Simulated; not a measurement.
Results of a calculation; reference values are marked as such.
Correlation energies from several functionals, in hartree. Species: Zn [Ar] 3d10 4s2; Ca [Ar] 4s2; Bh [Rn] 5f14 6d5 7s2; Cd2+ [Kr] 4d10; Fr [Rn] 7s1. Code: a radial shooting solver on a logarithmic mesh with Libxc functionals. Model: non-relativistic Kohn-Sham, PBE, spin-polarised, spherical densities, point nucleus. Every spin shell is full or empty, so the densities are truly spherical. Functionals are evaluated on that one density, not self-consistently.

\begin{tabular}{lrrrrr}
functional & Zn & Ca & Bh & Cd2+ & Fr \\ \hline
PW92 & -2.6529 & -1.5764 & -11.543 & -4.4725 & -9.0781 \\
VWN5 & -2.6653 & -1.5834 & -11.588 & -4.4923 & -9.1140 \\
PZ & -2.6488 & -1.5739 & -11.554 & -4.4702 & -9.0887 \\
Wigner & -1.5846 & -1.0191 & -5.7123 & -2.4778 & -4.6666 \\
Chachiyo & -2.6119 & -1.5489 & -11.424 & -4.4135 & -8.9815 \\
PBE & -1.4010 & -0.77391 & -6.9788 & -2.4916 & -5.3686 \\
PW91 & -1.5212 & -0.84681 & -7.4601 & -2.6922 & -5.7561 \\
OP (B88) & -1.3753 & -0.79641 & -5.8187 & -2.3095 & -4.6133 \\
TPSS & -1.4054 & -0.77939 & -6.9725 & -2.4933 & -5.3647 \\
SCAN & -1.4250 & -0.77301 & -7.0509 & -2.4750 & -5.3982 \\
r2SCAN & -1.4339 & -0.78040 & -7.0528 & -2.4882 & -5.4187 \\
B95 & -1.6757 & -0.91181 & -8.7275 & -3.0327 & -6.6749 \\
\end{tabular}

Timing: 5 timed runs behind this took 0.12 to 0.27 s of wall time each (median 0.14 s), on one thread (processor not recorded).
